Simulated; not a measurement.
A geometry optimisation was started from the structure below. CH6Cl2Si2 (intended: SMILES [SiH3][SiH2]C(Cl)Cl), H9 moved onto C3.

```xyz
11

Si    -1.8152    -0.1274     0.0307
Si     0.1408    -0.0610    -1.0515
C      1.5101     0.5088     0.0874
Cl     1.1499     2.1411     0.6954
Cl     1.6645    -0.6165     1.4562
H     -1.7139    -1.0619     1.1613
H     -2.8692    -0.5782    -0.8901
H     -2.1390     1.2161     0.5327
H      1.1479    -0.5483     0.0115
H      0.4586    -1.4043    -1.5576
H      2.4654     0.5316    -0.4759
```
Charge 0, spin multiplicity 1.

The numbers are results of PBE0/def2-TZVP, restricted, not measurements.

After 38 energy evaluations the energy has fallen by 84.0 kcal/mol and it rearranges. Against the start: No longer counted as bonds: Si2–C3 (1.87 → 3.46 Å), Si2–H9 (1.54 → 3.45 Å), Cl5–H9 (1.54 → 2.36 Å). Newly counted as bonds: Si2–Cl4 (2.99 → 2.40 Å). The end point (C1): minimum.

Final geometry:
```xyz
11

Si    -1.9283    -0.1289    -0.1392
Si    -0.5165     0.8939    -1.7642
C      1.7913    -0.0112     0.6494
Cl     1.1947     1.4714    -0.1895
Cl     2.9017     0.3842     1.9366
H     -1.2988    -1.0232     0.8850
H     -2.8992    -0.9758    -0.8946
H     -2.7180     0.8783     0.6251
H      0.9097    -0.5072     1.0442
H      0.2706    -0.3809    -2.0406
H      2.2926    -0.6006    -0.1120
```

Another start of this set ends 39.5 kcal/mol lower at this level (the intended structure, SMILES [SiH3][SiH2]C(Cl)Cl; Cs). Bonds are judged by distance (1.2 times the sum of covalent radii, 1.32 for bridging hydrogen, 1.5 where pieces are held stiffly; atoms across a flat four-ring of two O, N, S or halogen bridges, and doubly bridged s-block atoms, are not joined).
